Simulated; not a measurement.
No LXXV, configuration [Ar] 3d10.

Calculated with a radial shooting solver on a logarithmic mesh with Libxc functionals: scalar-relativistic Kohn-Sham, PBE, spin-polarised, spherical densities, finite nucleus; Fermi nuclear charge, rms radius 5.9 fm (estimated from 0.836 A^(1/3) + 0.57 fm).

Energy parts (eV):
| part | energy |
|---|---|
| total | -847531.44 |
| kinetic | 1076437.81 |
| electron-nucleus | -2027286.07 |
| Hartree | 113260.93 |
| exchange-correlation | -9944.11 |

Orbitals (lengths in bohr, moments of r in powers of bohr; <r^-3> diverges for s and p1/2):
1s: occ. 2; eigenvalue (eV) -155236.6; <r^4> 1.104e-07
2s: occ. 2; eigenvalue (eV) -34392.92; <r^4> 0.00001415
2p: occ. 6; eigenvalue (eV) -28440.01; <r^-3> 75230; <r^4> 0.00001446
3s: occ. 2; eigenvalue (eV) -12503.34; <r^4> 0.0004598
3p: occ. 6; eigenvalue (eV) -10858.93; <r^-3> 20050; <r^4> 0.0005775
3d: occ. 10; eigenvalue (eV) -9720.733; <r^-3> 2020; <r^4> 0.0004321

The highest occupied level is 3d at -9720.7 eV. Summed over all electrons, <r^2> = 0.3334 bohr^2, which gives a Langevin (diamagnetic) susceptibility term of -0.264 x 10^-6 cm^3/mol. The electron density at the nucleus is 1.62e+07 e/bohr^3 (large components only). The density falls to 0.001 e/bohr^3 at r = 0.46 bohr.

Time and hardware: the run behind this took 0.15 s of wall time on one thread (processor not recorded).
